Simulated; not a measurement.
Molecule: C₇H₁₃, charge 0, multiplicity 2. It need not be the lowest isomer of its formula. SMILES: C[CH]/C=C(\C)CC
Coordinates optimised at B3LYP-D3(BJ)/def2-TZVP:
```
C
C 1 1.3901
C 2 1.3779 1 127.14
H 3 1.0845 2 119.35 1 -0.37
H 2 1.0884 3 116.59 4 179.30
C 3 1.4909 4 116.76 2 -179.99
H 6 1.0913 3 111.49 4 -179.72
H 6 1.0958 7 107.90 3 -122.87
H 6 1.0959 7 107.86 8 -114.30
C 1 1.4985 2 120.61 5 -2.93
H 10 1.0924 1 109.69 2 11.42
H 10 1.0974 11 106.71 1 -118.47
C 1 1.4989 2 121.79 5 179.94
H 13 1.0912 1 111.16 2 -162.76
H 13 1.0921 14 107.92 1 -122.89
H 13 1.0963 14 107.17 15 -114.69
C 10 1.5369 11 109.22 12 -116.94
H 17 1.0914 10 111.29 11 178.49
H 17 1.0915 18 107.83 10 -121.52
H 17 1.0918 18 107.80 19 -116.69
```
Charge 0, spin multiplicity 2.

Wanted: atomisation energy (electronic, to ground-state atoms), in kcal/mol. Cores are frozen in the correlated levels unless marked. Open shells are spin-unrestricted. Spin-orbit coupling is left out. Non-relativistic. The coupled-cluster limit lacks core correlation, which all-electron functionals hold. Basis-set limits of correlation are two-point, X^-3; Hartree-Fock from the larger set. [CCSD(T)-MP2]/basis is that difference in the basis named.

| level | program | atomisation energy (kcal/mol) | minus last row |
|---|---|---|---|
| HF/STO-3G | unnamed code | 1838.6 | -110.0 |
| HF/6-31G* | unnamed code | 1487.7 | -460.9 |
| HF/cc-pVDZ | unnamed code | 1467.5 | -481.1 |
| revPBE-D3(BJ)/def2-TZVPD | unnamed code + dftd3 | 1947.9 | -0.7 |
| revPBE-D4/def2-TZVPD | unnamed code + dftd4 | 1954.0 | 5.4 |
| r2SCAN-D3(BJ)/def2-TZVPD | unnamed code + dftd3 | 1961.6 | 13.0 |
| B3LYP-D3(BJ)/def2-TZVPD | unnamed code + dftd3 | 1957.7 | 9.1 |
| PBE0-D4/def2-TZVP | unnamed code + dftd4 | 1971.1 | 22.5 |
| BHLYP-D4/def2-TZVPD | unnamed code + dftd4 | 1912.1 | -36.5 |
| r2SCANh/def2-TZVPD | unnamed code | 1951.1 | 2.5 |
| HSE06-D4/def2-TZVPD | unnamed code + dftd4 | 1972.6 | 24.0 |
| LC-wPBE-D4/def2-TZVPD | unnamed code + dftd4 | 1962.2 | 13.6 |
| wB97M-V/def2-TZVPD | unnamed code | 1953.2 | 4.6 |
| wB97X-V/def2-TZVPD | unnamed code | 1951.3 | 2.7 |
| PBE-QIDH/def2-TZVPD | unnamed code | 1945.0 | -3.6 |
| SCS-MP2/STO-3G | unnamed code | 2014.4 | 65.8 |
| CCSD/cc-pVTZ | unnamed code | 1883.5 | -65.1 |
| CCSD(T)/STO-3G | unnamed code | 2038.7 | 90.1 |
| CCSD(T)/cc-pVDZ | unnamed code | 1821.1 | -127.5 |
| RI-MP2/CBS(cc-pVTZ,cc-pVQZ)+[CCSD(T)-MP2]/cc-pVDZ | unnamed code | 1949.1 | 0.5 |
| RI-MP2/CBS(cc-pVTZ,cc-pVQZ)+[CCSD(T)-MP2]/cc-pVTZ | unnamed code | 1948.6 | 0.0 |

The UHF reference is spin-contaminated (<S^2> 0.19 over the pure value in the largest basis).
